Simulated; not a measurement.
Values are calculated unless marked as measured or tabulated.
Species: Rf VI. Configuration: [Rn] 5f13. Level of theory: Dirac Kohn-Sham, PBE, spin-unpolarised, spherical densities, finite nucleus; open shells fill j = l - 1/2 first; Fermi nuclear charge, rms radius 5.95 fm (estimated from 0.836 A^(1/3) + 0.57 fm) (a radial shooting solver on a logarithmic mesh with Libxc functionals).

Normalised radial functions P(r) = r R(r) (large component), r in bohr:

```
   r/bohr * 5f5/2 (the largest magnitude, 1.15, reaches the edge; | marks zero)
0.0006456                             *
 0.001002                             *
 0.001544                             *
 0.002397                             *
 0.003693                             *
 0.005734                             *
 0.008832                             *
  0.01371                             *
  0.02112                             *
   0.0328                             *
  0.05052                             | *
  0.07845                             |    *
   0.1208                             |          *
   0.1876                             |              *
    0.289                             |      *
   0.4452                *            |
   0.6912  *                          |
    1.065        *                    |
    1.653                    *        |
    2.546                           * |
    3.954                             *
```

5f5/2: eigenvalue -76.520 eV, 1 radial node at r = 0.341 bohr, <r> = 0.897 bohr, 90 % of the charge inside 1.39 bohr.

Timing: the calculation behind this took 0.18 s on one thread (processor not recorded).
